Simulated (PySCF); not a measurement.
Field gradients from PBE0/pcSseg-1 densities (PySCF, non-relativistic) at PBE0-D3(BJ)/def2-SVP geometries, isolated species, one conformer each; χzz is the principal value of largest magnitude, with Q(14N) = 0.02044 b. These gradients aren't converged with respect to the basis.

(1) Rank these 14N sites by the size of the quadrupole coupling, smallest first.
A. N7 (pyridine-type nitrogen) in `[NH2:1][C:2](=[S:3])[c:4]1[cH:5][cH:6][n:7][cH:8][cH:9]1`
B. The nitrile nitrogen of `C[C@@H](C#N)[C@]12C[C@@H]3[C@H](C1)[C@@H]32`
C. N1 (nitrogen bound to a thiocarbonyl carbon) in `[NH2:1][C:2](=[S:3])[c:4]1[cH:5][cH:6][cH:7][n:8][cH:9]1`
D. The nitrogen bonded to B and 2 C of `F[BH2-][n+]1ccccc1`
E. The aniline-type nitrogen of `C=Cc1cccc(NC)c1`

Answers

(1) D (2.656 MHz), C (4.170 MHz), B (4.495 MHz), A (5.561 MHz), E (5.923 MHz).

All sites together:

```
nucleus                                                                                                      site  Vzz (au)     η  χzz (MHz)
    14N                   N7 (pyridine-type nitrogen) in [NH2:1][C:2](=[S:3])[c:4]1[cH:5][cH:6][n:7][cH:8][cH:9]1    -1.158  0.40     -5.561
    14N  N1 (nitrogen bound to a thiocarbonyl carbon) in [NH2:1][C:2](=[S:3])[c:4]1[cH:5][cH:6][cH:7][n:8][cH:9]1    -0.868  0.11     -4.170
    14N                                                    the nitrogen bonded to B and 2 C of F[BH2-][n+]1ccccc1    -0.553  0.18     -2.656
    14N                                       the nitrile nitrogen of C[C@@H](C#N)[C@]12C[C@@H]3[C@H](C1)[C@@H]32    -0.936  0.02     -4.495
    14N                                                              the aniline-type nitrogen of C=Cc1cccc(NC)c1    -1.233  0.08     -5.923
```

Timing: 5 timed runs behind this (PBE0/pcSseg-1 NMR shielding; inputs of 15 to 21 atoms) needed 12 s to 2.1 min of wall time each (median 30 s), on one thread of AMD EPYC or AMD EPYC 9R45 (where recorded). Some hosts were shared with other jobs.
